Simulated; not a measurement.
Species: the actinium ion Ac3+. Configuration: [Rn]. Calculated with a radial shooting solver on a logarithmic mesh with Libxc functionals: scalar-relativistic Kohn-Sham, HCTH/407, spin-polarised, spherical densities, point nucleus.

Unscreened Slater integrals over Kohn-Sham orbitals (hartree). They are taken over the spin-up orbitals.

| integral | value |
|---|---|
| F0(6p,6p) | 0.47047 |
| F2(6p,6p) | 0.25890 |
| F0(6p,6s) | 0.51031 |
| G1(6p,6s) | 0.32230 |
| F0(6p,5d) | 0.57142 |
| F2(6p,5d) | 0.19336 |
| G1(6p,5d) | 0.060447 |
| G3(6p,5d) | 0.056886 |
| F0(6p,5p) | 0.58473 |
| F2(6p,5p) | 0.16389 |
| G0(6p,5p) | 0.028357 |
| G2(6p,5p) | 0.039059 |
| F0(6s,6s) | 0.56822 |
| F0(6s,5d) | 0.66759 |
| G2(6s,5d) | 0.12032 |
| F0(6s,5p) | 0.68829 |
| G1(6s,5p) | 0.059712 |
| F0(5d,5d) | 0.94042 |
| F2(5d,5d) | 0.49885 |
| F4(5d,5d) | 0.33888 |
| F0(5d,5p) | 1.0159 |
| F2(5d,5p) | 0.52955 |
| G1(5d,5p) | 0.65805 |
| G3(5d,5p) | 0.41440 |
| F0(5p,5p) | 1.1181 |
| F2(5p,5p) | 0.60426 |

Run time: the run behind this took 0.34 s of wall time on one thread of Arm Neoverse V2. The host was shared with other jobs.
